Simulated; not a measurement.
Values are calculated unless marked as measured or tabulated.
All-electron atom: Sm4+ in [Xe] 4f4.

Level of theory: Dirac Kohn-Sham, PBE, spin-unpolarised, spherical densities, point nucleus; open shells fill j = l - 1/2 first (a radial shooting solver on a logarithmic mesh with Libxc functionals).

Energy parts (hartree):
total: -10431.5217
kinetic: 11313.2041
electron-nucleus: -25453.4238
Hartree: 3943.2776
exchange-correlation: -234.5795

Orbitals (lengths in bohr, moments of r in powers of bohr):
[
 {"orbital": "1s1/2", "occ.": "2", "eigenvalue (hartree)": "-1715.638", "<r>": "0.02274", "small-component weight": "5.31e-02"},
 {"orbital": "2s1/2", "occ.": "2", "eigenvalue (hartree)": "-281.8299", "<r>": "0.09649", "small-component weight": "1.17e-02"},
 {"orbital": "2p1/2", "occ.": "2", "eigenvalue (hartree)": "-267.2045", "<r>": "0.08074", "small-component weight": "1.17e-02"},
 {"orbital": "2p3/2", "occ.": "4", "eigenvalue (hartree)": "-245.0536", "<r>": "0.08736", "small-component weight": "1.09e-02"},
 {"orbital": "3s1/2", "occ.": "2", "eigenvalue (hartree)": "-63.31143", "<r>": "0.2546", "small-component weight": "3.66e-03"},
 {"orbital": "3p1/2", "occ.": "2", "eigenvalue (hartree)": "-57.02369", "<r>": "0.2442", "small-component weight": "3.60e-03"},
 {"orbital": "3p3/2", "occ.": "4", "eigenvalue (hartree)": "-52.53971", "<r>": "0.2570", "small-component weight": "3.37e-03"},
 {"orbital": "3d3/2", "occ.": "4", "eigenvalue (hartree)": "-41.64312", "<r>": "0.2287", "small-component weight": "3.25e-03"},
 {"orbital": "3d5/2", "occ.": "6", "eigenvalue (hartree)": "-40.66991", "<r>": "0.2326", "small-component weight": "3.19e-03"},
 {"orbital": "4s1/2", "occ.": "2", "eigenvalue (hartree)": "-14.12703", "<r>": "0.5772", "small-component weight": "1.16e-03"},
 {"orbital": "4p1/2", "occ.": "2", "eigenvalue (hartree)": "-11.71149", "<r>": "0.5906", "small-component weight": "1.09e-03"},
 {"orbital": "4p3/2", "occ.": "4", "eigenvalue (hartree)": "-10.71613", "<r>": "0.6189", "small-component weight": "1.01e-03"},
 {"orbital": "4d3/2", "occ.": "4", "eigenvalue (hartree)": "-6.73638", "<r>": "0.6576", "small-component weight": "8.56e-04"},
 {"orbital": "4d5/2", "occ.": "6", "eigenvalue (hartree)": "-6.55655", "<r>": "0.6675", "small-component weight": "8.35e-04"},
 {"orbital": "5s1/2", "occ.": "2", "eigenvalue (hartree)": "-3.19557", "<r>": "1.344", "small-component weight": "2.71e-04"},
 {"orbital": "5p1/2", "occ.": "2", "eigenvalue (hartree)": "-2.49475", "<r>": "1.474", "small-component weight": "2.26e-04"},
 {"orbital": "5p3/2", "occ.": "4", "eigenvalue (hartree)": "-2.33530", "<r>": "1.545", "small-component weight": "2.07e-04"},
 {"orbital": "4f5/2", "occ.": "4", "eigenvalue (hartree)": "-1.91300", "<r>": "0.8437", "small-component weight": "5.12e-04"},
 {"orbital": "4f7/2", "occ.": "0", "eigenvalue (hartree)": "-1.88884", "<r>": "0.8513", "small-component weight": "5.05e-04"}
]

The highest occupied level is 4f5/2 at -52.055 eV. Summed over all electrons, <r^2> = 32.91 bohr^2, which gives a Langevin (diamagnetic) susceptibility term of -26.1 x 10^-6 cm^3/mol. The density falls to 0.001 e/bohr^3 at r = 3.16 bohr.

Time and hardware: the calculation behind this took 0.14 s on one thread (processor not recorded).
